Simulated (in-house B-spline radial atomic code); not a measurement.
Settings and results of a run for Np¹⁹⁺. Method: Dirac-Kohn-Sham RPBE, spherical fractional occupations, Fermi nucleus of rms radius 5.74355 fm. Calculated with a radial B-spline atomic code at the basis-set limit.

Command:
```bash
python run_scf.py task.json out
```
Settings (nuclear radius in fm, mass in u):
```
Z                93
configuration    [Xe] 4f14 5d6
hamiltonian      dirac
method           rpbe,pbe
spin_polarised   False
nucleus          fermi
rms_radius       5.74355
atomic_mass      237.04817
speed_of_light   137.035999084
```

Output (hartree, bohr):
```
 radial grid: 62 intervals, B-splines of order 8, outer radius 7.3604 bohr

 iter        energy (Eh)    residual
    1      -28677.021587    2.51e+00
    2      -28720.756292    1.61e+00
    3      -28740.094813    3.52e-01
    4      -28741.031475    8.37e-02
    5      -28741.069600    3.78e-02
    6      -28741.081476    9.41e-03
    7      -28741.082105    5.98e-05
    8      -28741.082105    2.48e-06
    9      -28741.082105    2.40e-07

 total energy                    -28741.08210
 kinetic                           35375.8519
 electron-nucleus                 -73241.4704
 Hartree                            9598.1964
 exchange-correlation               -473.6601

 first-order corrections (not in the total)
   Gaunt                            43.7057
   retardation                      -4.6011
   frequency dependence             -1.0480
   self-energy                      35.5641
   Uehling                          -9.0238
   Wichmann-Kroll                    0.4860
   recoil                            0.0377

 orbital      occ     eigenvalue          <r>       <r^2>       <1/r>     <1/r^2>     <1/r^3>       r_max    small
 1s1/2      2.000     -4378.3284    0.0134422 0.000254186     124.844     43008.7           -    0.007972  1.31e-01
 2s1/2      2.000      -833.1053    0.0556122  0.00373625     31.6512     6906.44           -     0.04777  3.08e-02
 2p1/2      2.000      -804.9895    0.0449393  0.00256527     31.6368      2222.9           -     0.03397  3.10e-02
 2p3/2      4.000      -656.5663     0.055303  0.00372843     23.0761     731.866     36761.6     0.04303  2.61e-02
 3s1/2      2.000      -221.9038     0.144793   0.0241549     11.5117     1636.83           -      0.1349  1.06e-02
 3p1/2      2.000      -208.9329     0.135869   0.0216545      11.427     546.222           -      0.1247  1.06e-02
 3p3/2      4.000      -174.6115     0.154476   0.0277514     9.16294     182.654     9167.76      0.1426  9.14e-03
 3d3/2      4.000      -153.8596       0.1331   0.0207887     9.06636     103.675     1633.61      0.1096  9.03e-03
 3d5/2      6.000      -146.9318     0.138579   0.0224074     8.61419     91.3846     1249.22      0.1144  8.67e-03
 4s1/2      2.000       -67.4824     0.313921    0.111377     4.94664     450.697           -      0.2997  3.88e-03
 4p1/2      2.000       -61.5771     0.311828    0.110787     4.84036     148.946           -      0.2954  3.78e-03
 4p3/2      4.000       -52.5319     0.348129    0.137629      4.0642     50.5246     2450.57      0.3299  3.23e-03
 4d3/2      4.000       -43.0712     0.343947    0.136243     3.88822     27.5259     411.154      0.3173  3.02e-03
 4d5/2      6.000       -41.4050     0.354685    0.144638     3.73025     24.3047     306.123      0.3272  2.89e-03
 5s1/2      2.000       -25.4846     0.636697     0.45203     2.26582     124.185           -      0.6145  1.34e-03
 5p1/2      2.000       -23.0966     0.655921    0.481363      2.1697     39.8332           -      0.6292  1.26e-03
 5p3/2      4.000       -20.7127     0.720679      0.5801     1.90035     14.1701     656.479      0.6944  1.09e-03
 4f5/2      6.000       -28.9749     0.341255    0.135859     3.47577     14.6246     76.5477      0.2771  2.56e-03
 4f7/2      8.000       -28.5323     0.346435    0.139846     3.41673     14.0777      71.584      0.2813  2.50e-03
 5d3/2      2.400       -17.0554     0.771791    0.669584      1.7351     7.26707     100.188       0.734  9.43e-04
 5d5/2      3.600       -16.6518     0.790321    0.701729     1.68397     6.51753     75.0314      0.7529  9.10e-04
```

Run time, properties included: 1.6 s on 1 thread of Arm Neoverse V1, with other jobs on the host.

For the Dirac Hamiltonian the kinetic term is c α·p + (β - 1)c².
